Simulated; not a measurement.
A set of 12 reactions (ligand exchange), with CCSD(T)/CBS values in kJ/mol:

| reaction | ΔE |
| --- | --- |
| `B[SiH2][SiH2][SiH3]` + `[OH][SnH2][OH]` → `[OH][SnH2][O][SiH3]` + `B[SiH2][SiH3]` | -95.6 |
| `F[SiH]([SiH3])S` + CH₃OH → `CO[SiH]([SiH3])S` + H–F | 29.9 |
| `[SiH3][SiH2][GeH2][SiH2][GeH3]` + H₂S → `S[SiH2][GeH3]` + `[SiH3][SiH2][GeH3]` | -21.1 |
| `O[SiH2][SnH2][Cl]` + HI → `[Cl][SnH2][I]` + `O[SiH3]` | -86.4 |
| `CCO[SiH2]Cl` + NH₃ → `CCO[SiH2]N` + HCl | 46.6 |
| `C[SiH2][AlH][O][SiH3]` + CH₃NH₂ → `C[NH][AlH][O][SiH3]` + `C[SiH3]` | -98.0 |
| `[OH][AlH][Zn][F]` + NH₃ → `[NH2][AlH][OH]` + `[F][ZnH]` | -49.4 |
| `C[SiH2][AlH][O][SiH3]` + `[CH3][Al]([OH])[SiH3]` → `[CH3][Al]([SiH3])[O][SiH3]` + `C[SiH2][AlH][OH]` | -0.5 |
| `[CH3][Mo]([NH2])(=[O])=[O]` + NH₃ → `[NH2][Mo]([NH2])(=[O])=[O]` + CH₄ | -65.5 |
| `C[Se][SiH2]S` + `[SiH3]S` → `[SiH3]S[SiH2]S` + `C[SeH]` | 3.4 |
| `[BH2][SnH2][SiH3]` + `O[SiH2][GeH2][F]` → `BO[SiH2][GeH2][F]` + `[SiH3][SnH3]` | -139.9 |
| `C=C[Si](C)(F)Cl` + H₂Se → `C[Si](F)(Cl)[SeH]` + `C=C` | -55.1 |

Calculated with an electronic-structure code (gas phase, PBE0-D4/def2-TZVP geometries, no zero-point term in ΔE). CCSD(T)/CBS adds triple-zeta CCSD(T) − MP2 to the extrapolated MP2 energy (def2 sets, frozen cores). This one scheme is used for every species. DFT in def2-TZVPP. B3LYP here is the variant with VWN-RPA as its local correlation; programs differ in this. def2 core potentials past Kr. For Ge, I, Mo, Se, Sn outer-core shells are correlated without core-valence functions, which leaves a few kJ/mol of doubt a bond. Scalar relativity is left out up to krypton. Each species was taken in one conformer, which may not be the lowest.

Task: Give the mean, mean absolute and largest difference (level minus CCSD(T)/CBS, kJ/mol) for: r2SCAN-D4, PBE0-D4, B3LYP-D4, ωB97M-V, B2PLYP, r2SCAN, B3LYP, HF/def2-TZVPP, SCS-MP2/def2-TZVPP, CCSD(T)/def2-TZVPP, MP2/def2-QZVPP, SCS-MP2/def2-QZVPP, HF/CBS(def2), CCSD/CBS(def2). (Estimate.)

Result: the program gave:
```json
{"level": "r2SCAN-D4", "mean": "0.3", "mean absolute": "4.2", "largest": "-11.1"}
{"level": "PBE0-D4", "mean": "4.2", "mean absolute": "5.6", "largest": "19.3"}
{"level": "B3LYP-D4", "mean": "-0.8", "mean absolute": "3.3", "largest": "-10.9"}
{"level": "ωB97M-V", "mean": "-1.2", "mean absolute": "3.6", "largest": "-7.8"}
{"level": "B2PLYP", "mean": "-2.8", "mean absolute": "4.7", "largest": "-10.4"}
{"level": "r2SCAN", "mean": "0.1", "mean absolute": "4.4", "largest": "-11.2"}
{"level": "B3LYP", "mean": "-1.3", "mean absolute": "5.3", "largest": "13.6"}
{"level": "HF/def2-TZVPP", "mean": "-8.5", "mean absolute": "12.1", "largest": "-31.1"}
{"level": "SCS-MP2/def2-TZVPP", "mean": "-4.5", "mean absolute": "5.1", "largest": "-12.3"}
{"level": "CCSD(T)/def2-TZVPP", "mean": "-0.3", "mean absolute": "2.9", "largest": "8.6"}
{"level": "MP2/def2-QZVPP", "mean": "-3.9", "mean absolute": "4.2", "largest": "-9.7"}
{"level": "SCS-MP2/def2-QZVPP", "mean": "-4.7", "mean absolute": "5.0", "largest": "-12.7"}
{"level": "HF/CBS(def2)", "mean": "-9.3", "mean absolute": "13.0", "largest": "-34.0"}
{"level": "CCSD/CBS(def2)", "mean": "-0.7", "mean absolute": "1.6", "largest": "-4.3"}
```

The largest T1 diagnostic in the set is 0.025, for `[CH3][Mo]([NH2])(=[O])=[O]` (customary mark 0.02).

CCSD(T)/CBS is a level of theory with its own doubt, and the functionals carry their triple-zeta basis error, so these figures describe this set and don't rank the functionals.

Wall-clock times of runs on species here (2 to 17 atoms): PBE0-D4/def2-TZVPP single point (45 runs), 0.15 to 14 s each on 2 to 4 threads, plus one NVIDIA H100 GPU for 2 of the runs; B3LYP-D4/def2-TZVPP single point (45 runs), 0.25 to 20 s each on 2 to 4 threads, plus one NVIDIA H100 GPU for 2 of the runs; CCSD(T)/def2-QZVPP single point (10 runs), 0.75 to 87 s each on 2 threads, plus one NVIDIA H100 GPU for 2 of the runs; wB97M-V/def2-TZVPP single point (45 runs), 0.55 to 39 s each on 2 to 4 threads, plus one NVIDIA H100 GPU for 2 of the runs; MP2/def2-QZVPP single point (32 runs), 4.3 to 96 s each on 2 to 4 threads, plus one NVIDIA H100 GPU for 2 of the runs; CCSD(T)/def2-TZVPP single point (43 runs), 0.25 s to 8.2 min each on 2 to 4 threads, plus one NVIDIA H100 GPU for 2 of the runs. They ran on various AMD EPYC, Arm Neoverse and Intel Xeon processors (where recorded). Some hosts and some GPUs were shared, so the times are rough. The program was a development build.
